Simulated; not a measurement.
Neutral magnesium, 12 electrons, occupied as [Ne] 3s2. Method: scalar-relativistic Kohn-Sham, XLYP, spin-polarised, spherical densities, point nucleus; computed with a radial shooting solver on a logarithmic mesh with Libxc functionals.

Normalised radial functions P(r) = r R(r), r in bohr:

```
   r/bohr * 2s, o 2p, + 3s (the largest magnitude, 1.22, reaches the edge; | marks zero, & curves that meet)
 0.005375                             o+*
 0.006888                             o+ *
 0.008897                             o+  *
   0.0114                             o+   *
  0.01461                             o+    *
  0.01872                             o +    *
  0.02399                             |o+     *
  0.03074                             |o+       *
  0.03971                             |o+        *
  0.05089                             | o+        *
  0.06522                             |  &        *
  0.08357                             |  + o      *
   0.1071                             | +    o  *
   0.1372                             |+    *   o
   0.1773                             &             o
   0.2272                      *    + |                 o
   0.2911              *          +   |                     o
   0.3731      *                 +    |                       o
    0.478  *                    +     |                         o
   0.6126  *                     +    |                       o
   0.7913      *                    + |                    o
    1.014             *               | +             o
    1.299                   *         |     +   o
    1.665                        *    |     o   +
    2.134                           * |  o         +
    2.756                             *o           +
    3.532                             &          +
    4.527                             &       +
    5.801                             &    +
    7.433                             & +
    9.525                             &+
```

2s: eigenvalue -79.648 eV, 1 radial node at r = 0.179 bohr, <r> = 0.698 bohr, 90 % of the charge inside 1.11 bohr. 2p: eigenvalue -46.576 eV, 0 radial nodes, <r> = 0.690 bohr, 90 % of the charge inside 1.18 bohr. 3s: eigenvalue -4.596 eV, 2 radial nodes at r = 0.176, 0.901 bohr, <r> = 3.14 bohr, 90 % of the charge inside 4.89 bohr.

Run time: the calculation behind this took 0.16 s (wall time) on one thread (processor not recorded).
